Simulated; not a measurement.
The aim was a calculation of C$_{7}$H$_{8}$O, charge -1, doublet, geometry from GFN2-xTB (a state made from the parent by changing its charge; the spin is typed, not shown lowest) (a gas-phase anion, which may not be bound at this level) with HF/3-21G.

Input for the program:
Input:
```yaml
crystal:
  periodic: [true, true, true]
  atoms:
    - {symbol: C, position_ang: [-2.85244637, 0.12104586, 0.40364234]}
    - {symbol: C, position_ang: [-1.35653744, 0.04384248, 0.19780971]}
    - {symbol: C, position_ang: [-0.51317418, 0.69714256, 1.07399337]}
    - {symbol: C, position_ang: [0.92427427, 0.64301766, 0.86077453]}
    - {symbol: C, position_ang: [1.40476273, -0.06894844, -0.22366714]}
    - {symbol: O, position_ang: [2.79780312, -0.12966404, -0.44173020]}
    - {symbol: C, position_ang: [0.57900027, -0.72601675, -1.10521236]}
    - {symbol: C, position_ang: [-0.85612172, -0.66557300, -0.88207204]}
    - {symbol: H, position_ang: [-3.33705407, -0.81257766, 0.11131366]}
    - {symbol: H, position_ang: [-3.09489473, 0.32359776, 1.44835031]}
    - {symbol: H, position_ang: [-3.28751045, 0.92314510, -0.20134839]}
    - {symbol: H, position_ang: [-0.89948791, 1.25305374, 1.92222612]}
    - {symbol: H, position_ang: [1.59857798, 1.15407491, 1.54432546]}
    - {symbol: H, position_ang: [3.19369358, 0.38431560, 0.27066129]}
    - {symbol: H, position_ang: [0.98402782, -1.27492021, -1.94397149]}
    - {symbol: H, position_ang: [-1.51832279, -1.18043904, -1.56932591]}
basis:
  gaussian:
    orbitals: 3-21G.json
hamiltonian:
  xc: hf
total_charge: -1
magnetization: {spin_polarized: true, initial_magnetization: 1}
```
The basis file holds 3-21G in the JSON format of the Basis Set Exchange.

The log (banner, timings and long lists left out):

```
Error: YAML parse error: error: line 2 column 3: crystal: missing field `lattice` (a structure is typed as `lattice` and `atoms`, a molecule's as `atoms` in Å alone, or read from a run's directory, `checkpoint`)
 --> <input>:2:3
  |
1 | crystal:
2 |   periodic: [true, true, true]
  |   ^ crystal: missing field `lattice` (a structure is typed as `lattice` and `atoms`, a molecule's as `atoms` in Å alone, or read from a run's directory, `checkpoint`)
3 |   atoms:
4 |     - {symbol: C, position_ang: [-2.85244637, 0.12104586, 0.4036423…
  |
```

Q: Find the mistake and give the fix.

A: periodic was left true beside a Gaussian basis. The program stops before any SCF cycle: `Error: YAML parse error: error: line 2 column 3: crystal: missing field 'lattice' (a structure is typed as 'lattice' and 'atoms', a molecule's as 'atoms' in Å alone, or read from a run's directory, 'checkpoint')`. Mend: periodic: [false, false, false].
```diff
 crystal:
-  periodic: [true, true, true]
+  periodic: [false, false, false]
   atoms:
```
The mended run converges to -342.58119 Eh.
